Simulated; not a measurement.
Numerical settings for neutral radium, [Rn] 7s2. All-electron calculation, scalar-relativistic Kohn-Sham, PBE, spin-polarised, spherical densities, point nucleus. Program: a radial shooting solver on a logarithmic mesh with Libxc functionals. The defaults (mesh step 0.008 in ln r, mesh end at 40 bohr or more with all orbitals vanishing there, Anderson mixing 0.5 over 9 steps, residual threshold near 1e-9 with the energy settled to 1e-9 hartree or 1e-11 of itself, here a cap of 50 iterations) give E = -24974.311 hartree and 7s at -3.282 eV in 14 iterations. Run on one thread of a shared host, so times are rough (Arm Neoverse V2): 0.34 s of CPU time, 0.34 s wall, 14 iterations on 2728 mesh points. Changes against that run (0 stands for a change within the tolerance of the run):

| setting | iterations | converged | E (mhartree) | e(7s) (meV) | CPU (s) |
|---|---|---|---|---|---|
| mesh step in ln r 0.03 | 14 | yes | +0.0164 | 0 | 0.1 |
| mesh step in ln r 0.02 | 14 | yes | +0.00127 | 0 | 0.14 |
| mesh step in ln r 0.05 | 14 | yes | +0.239 | 0 | 0.07 |
| mesh end (bohr) 5 | 14 | level above zero | +491 | +8.73e+03 | 0.29 |
| mesh end (bohr) 400 | 14 | yes | 0 | 0 | 0.34 |
| residual threshold 0.1 | 10 | yes | 0 | +0.0271 | 0.27 |
| residual threshold 0.01 | 10 | yes | 0 | +0.0271 | 0.27 |
| mixing 2.5 | 16 | yes | 0 | 0 | 0.37 |
| linear mixing, mixing 0.5 | 30 | yes | 0 | 0 | 0.57 |
| linear mixing, mixing 0.05 | 50 | no | -80.1 | -160 | 1.2 |
| mixing history 2 | 19 | yes | 0 | 0 | 0.4 |
| iteration cap 8 | 8 | no | 0 | +0.0578 | 0.22 |

Settled on a wrong energy, with an occupied level pushed above zero by the early mesh end: mesh end (bohr) 5 (+0.491 hartree). Apart from these: no run marked as converged misses the energy by more than 1 mhartree. A mesh that ends early acts as a hard wall.
